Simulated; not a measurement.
Consider the formal exchange of groups at the Si–Al bond: `O[SiH]([AlH2])S` + `C=O` → `O=C[SiH](O)S` + `[AlH3]`.

Gas-phase electronic energies from the program, PBE0-D4/def2-TZVP geometries. CCSD(T)/CBS adds triple-zeta CCSD(T) − MP2 to the extrapolated MP2 energy (def2 sets, frozen cores). This one scheme is used for every species. Functionals use def2-TZVPP. Each species was taken in one conformer, which may not be the lowest. Close contacts that the SMILES don't draw, and that count in the energies: S···Al 2.49 Å in `O[SiH]([AlH2])S`.

`O[SiH]([AlH2])S`:

Cartesian coordinates in Å:
```
O 0.235 -2.190 0.057
Si 0.081 -0.720 0.785
Al 0.624 1.459 -0.060
S -1.662 0.472 -0.187
H 0.836 -2.228 -0.690
H -0.534 -1.002 2.107
H 0.631 2.664 0.966
H 1.162 1.506 -1.553
H -1.373 0.038 -1.426
```

`C=O`:

```xyz
4

C    -0.002   -0.002    0.004
O     0.474    0.449   -0.995
H     0.415    0.221    1.007
H    -0.887   -0.669   -0.016
```

`O=C[SiH](O)S`:

Cartesian coordinates in Å:
```
O 1.624 1.156 0.529
C 0.486 0.918 0.864
Si -0.354 -0.650 0.136
O 0.862 -1.383 -0.669
S -2.009 -0.057 -1.057
H -0.046 1.624 1.540
H -0.948 -1.522 1.175
H 1.666 -0.849 -0.679
H -1.282 0.762 -1.839
```

`[AlH3]`:

```xyz
4

Al    0.000    0.000    0.000
H     1.475    0.579   -0.068
H    -0.244   -1.563   -0.108
H    -1.231    0.984    0.175
```

```tsv
level	ΔE (kJ/mol)
B2PLYP	10.4
PBE	32.5
```

Problem. What does CCSD(T)/CBS give? (Estimate.)

Solution. The program gave: +14.3 kJ/mol. The listed levels differ from it by -3.9, 18.2 kJ/mol.

Largest T1 diagnostic among the species: 0.015.

From PBE to PBE0 (25 % exact exchange), in def2-TZVPP and without D4, ΔE moves by −4.8 kJ/mol. In def2-TZVPP, CCSD(T) changes the Hartree–Fock value by +25.5 kJ/mol (the triples alone add +3.8 kJ/mol) and MP2 changes it by +22.6 kJ/mol.

CCSD(T)/CBS has its own doubt, a few kJ/mol and more with outer-core shells, so smaller differences from it don't rank the levels.

Wall-clock times of runs on species here (4 to 9 atoms): PBE0-D4/def2-TZVPP single point (4 runs), 0.35 to 3.7 s each on 2 to 4 threads; PBE0-D4/def2-TZVP vibrational analysis (3 runs), 4 s to 2.3 min each on 2 threads; PBE0-D4/def2-TZVP relaxation (4 runs), 1.1 to 51 s each on 2 to 4 threads; CCSD(T)/def2-TZVPP single point (4 runs), 0.85 to 77 s each on 2 to 4 threads. They ran on Arm Neoverse V2 or Intel Xeon Platinum 8488C (where recorded). Some hosts were shared, and the program was a development build.
